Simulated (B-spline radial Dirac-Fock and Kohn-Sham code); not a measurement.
## How the binding energies of Ir⁶⁺ add up

System: the Ir⁶⁺ ion, 1s2 2s2 2p6 3s2 3p6 3d10 4s2 4p6 4d10 4f14 5s2 5p6 5d3, inside a Watson sphere of charge -6 and radius 2.2 Å (a model of the Madelung potential; inside it an electron's potential energy is raised by 39.3 eV); nuclear rms radius 5.4032 fm (A = 193).

The computed values come from a radial B-spline solver: Dirac-Fock ΔSCF + Breit + QED. Correlation and solid-state effects are left out. Energies are counted from the vacuum level.

All terms are in eV, carry their sign (relaxation lowers the binding energy) and add up to the binding energy; ⟨r⟩ is the mean radius of the orbital in the initial state.

```
subshell  −ε (Koopmans)  relaxation    Breit      QED  binding energy  ⟨r⟩ (bohr)
      1s        76653.7      -87.88  -261.55  -137.55         76166.7       0.017
      2s        13587.4      -51.56   -29.70   -20.50         13485.7       0.073
   2p1/2        12990.0      -56.23   -49.15    -0.20         12884.4       0.060
   2p3/2        11359.4      -52.77   -29.27    -2.12         11275.3       0.069
      3s         3276.7      -27.92    -5.43    -4.76          3238.5       0.190
   3p1/2         3010.4      -29.03    -9.31    -0.17          2971.9       0.180
   3p3/2         2648.2      -27.16    -5.11    -0.54          2615.4       0.195
   3d3/2         2209.7      -30.06    -4.03     0.36          2175.9       0.171
   3d5/2         2132.2      -29.39    -2.56     0.15          2100.4       0.175
      4s          768.0      -10.23    -1.11    -1.16           755.5       0.423
   4p1/2          654.7      -10.12    -1.95    -0.02           642.6       0.427
   4p3/2          568.0       -8.97    -0.92    -0.11           558.0       0.459
   4d3/2          381.9       -8.78    -0.54     0.09           372.7       0.472
   4d5/2          365.6       -8.41    -0.23     0.05           357.0       0.483
   4f5/2          127.3       -7.80     0.11     0.06           119.7       0.523
   4f7/2          124.0       -7.60     0.23     0.05           116.7       0.530
      5s          156.0       -1.56    -0.19    -0.22           154.0       0.974
   5p1/2          116.3       -1.38    -0.30     0.00           114.6       1.043
   5p3/2          101.1       -1.12    -0.12    -0.01           99.87       1.122
      5d          48.34       -0.59    -0.01     0.01           47.75       1.396
```

For the deepest level, K (1s), the Breit terms make up -0.343 % of the binding energy, QED -0.181 % and orbital relaxation -0.115 %.

Spin-orbit splittings: 2p 1609.2 eV, 3p 356.5 eV, 3d 75.58 eV, 4p 84.56 eV, 4d 15.68 eV, 4f 2.99 eV, 5p 14.73 eV.
